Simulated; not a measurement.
Reaction (ligand exchange at a Ge–S bond): `[F][GeH2][S][GeH3]` + `[CH3][Zn][TeH]` → `[CH3][Zn][Te][GeH2][F]` + `[SH][GeH3]`

Isolated molecules relaxed with PBE0-D4/def2-TZVP; ΔE leaves out vibrations. CBS: MP2 limit from def2 TZ/QZ plus the TZ coupled-cluster correction, frozen cores. DFT in def2-TZVPP. def2 core potentials past Kr. For Ge, Te outer-core shells are correlated without core-valence functions, which leaves a few kJ/mol of doubt a bond. Scalar relativity is left out up to krypton. Each species was taken in one conformer, which may not be the lowest.

`[F][GeH2][S][GeH3]`:

Cartesian coordinates in Å:
```
F 1.549 0.097 -1.648
Ge -0.044 0.787 -1.480
S -1.310 -0.655 -0.416
Ge -0.120 -0.799 1.471
H 0.181 2.074 -0.675
H -0.601 0.986 -2.892
H 0.462 0.586 1.792
H 1.000 -1.831 1.300
H -1.116 -1.244 2.549
```

`[CH3][Zn][TeH]`:

Cartesian coordinates in Å:
```
C -0.896 0.231 -1.046
Zn 0.404 -0.382 0.262
Te 2.073 -1.171 1.937
H -1.778 -0.413 -1.041
H -1.211 1.250 -0.814
H -0.464 0.222 -2.049
H 1.872 0.262 2.750
```

`[CH3][Zn][Te][GeH2][F]`:

Cartesian coordinates in Å:
```
C -1.337 1.531 -1.294
Zn -0.840 -0.154 -0.458
Te -0.616 -2.525 0.428
Ge 1.464 -1.453 1.345
F 1.280 0.207 0.707
H -1.644 1.378 -2.330
H -2.162 1.998 -0.753
H -0.480 2.208 -1.275
H 1.532 -1.261 2.868
H 2.804 -1.930 0.763
```

`[SH][GeH3]`:

Z-matrix (Å, degrees):
```
Ge
S 1 2.224
H 1 1.536 2 110.4
H 1 1.533 2 104.8 3 119.2
H 1 1.536 2 110.4 3 -121.7
H 2 1.343 1 94.6 3 60.6
```

| level | ΔE (kJ/mol) |
| --- | --- |
| CAM-B3LYP-D4 | -25.2 |
| ωB97M-V | -29.1 |
| PBE0 | -26.9 |
| CCSD(T)/def2-TZVPP | -24.7 |

(1) What does CCSD(T)/CBS give? (Estimate.)

Largest T1 diagnostic among the species: 0.013.

Results:

(1) The program gave: -28.0 kJ/mol. The listed levels differ from it by 2.8, -1.1, 1.1, 3.3 kJ/mol.

Leaving LDA and LC-ωPBE aside and taking each functional with its dispersion term where it has one, the values, not all of them listed here, spread over 9.9 kJ/mol, from r2SCAN0-D4 to B97M-V. From BLYP to BHLYP (50 % exact exchange), in def2-TZVPP and without D4, ΔE moves by −4.4 kJ/mol.

CCSD(T)/CBS has its own doubt, a few kJ/mol and more with outer-core shells, so smaller differences from it don't rank the levels.

Wall-clock times of runs on species here (6 to 10 atoms): PBE0-D4/def2-TZVPP single point (4 runs), 1.6 to 3.6 s each on 2 to 4 threads, plus one NVIDIA H100 GPU for one of the runs; B3LYP-D4/def2-TZVPP single point (4 runs), 2.2 to 4.9 s each on 2 to 4 threads, plus one NVIDIA H100 GPU for one of the runs; wB97M-V/def2-TZVPP single point (4 runs), 3.1 to 12 s each on 2 to 4 threads, plus one NVIDIA H100 GPU for one of the runs; CCSD(T)/def2-TZVPP single point (2 runs), 13 s to 3.4 min each on 2 to 4 threads. They ran on AMD EPYC 7R13 or Arm Neoverse V2 (where recorded). Some hosts and some GPUs were shared with other jobs. The program was a development build.
